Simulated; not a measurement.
C4H6 (SMILES C1[C@H]2C[C@@H]12), singlet, geometry from GFN2-xTB; HF/STO-3G.

A correct input:

Input for the program:
Input:
```yaml
crystal:
  periodic: [false, false, false]
  atoms:
    - {symbol: C, position_ang: [-0.00784167, 1.11611200, 0.31081817]}
    - {symbol: C, position_ang: [0.00437126, -1.10877415, 0.33611934]}
    - {symbol: C, position_ang: [0.74234133, 0.00016550, -0.34377631]}
    - {symbol: C, position_ang: [-0.73861092, -0.00805308, -0.35162749]}
    - {symbol: H, position_ang: [-0.01393707, 1.17992953, 1.39377732]}
    - {symbol: H, position_ang: [-0.01059335, 2.08133280, -0.18052822]}
    - {symbol: H, position_ang: [-0.00115845, -1.14801157, 1.42025042]}
    - {symbol: H, position_ang: [0.01227604, -2.08489068, -0.13315037]}
    - {symbol: H, position_ang: [1.50009494, -0.00423893, -1.09685445]}
    - {symbol: H, position_ang: [-1.48824206, -0.02082279, -1.11269693]}
basis:
  gaussian:
    orbitals: STO-3G
hamiltonian:
  xc: hf
```

It converges to -153.00137 Eh.

Edit:
```diff
   xc: hf
+magnetization: {spin_polarized: true, initial_magnetization: 2}
```

### Question
Predict the outcome of the edited job.

### Answer
2 unpaired electrons were typed, another state of the same parity. The run ends without an error, but with the wrong result: -152.70229 Eh against -153.00137 Eh for the correct input (187.7 kcal/mol). Signs: <S^2> 2.01 in place of 0.00.

Edit:
```diff
   xc: hf
+accuracy: tight
```

### Question
What does the program do after this edit?

### Answer
accuracy has a value that isn't offered. The program stops before any SCF cycle: `Error: YAML parse error: error: line 19 column 1: unknown variant 'tight', expected one of low, medium, high`.

Edit:
```diff
   xc: hf
+magnetization: {spin_polarized: true, initial_magnetization: 1}
```

### Question
What happens when this is run?

### Answer
initial_magnetization was given the multiplicity, not the unpaired electrons. The program stops before any SCF cycle: `Error: a molecule whose nuclei and cores have a total charge of 30 cannot have a net charge of 0 together with 1 unpaired electrons`.

Edit:
```diff
   xc: hf
+scf:
+  occupations: {method: fixed}
```

### Question
What happens when this is run?

### Answer
A plane-wave key was typed in a Gaussian-basis run. The program stops before any SCF cycle: `Error: invalid value for 'basis.gaussian': such a run doesn't read scf.occupations; remove what it names`.
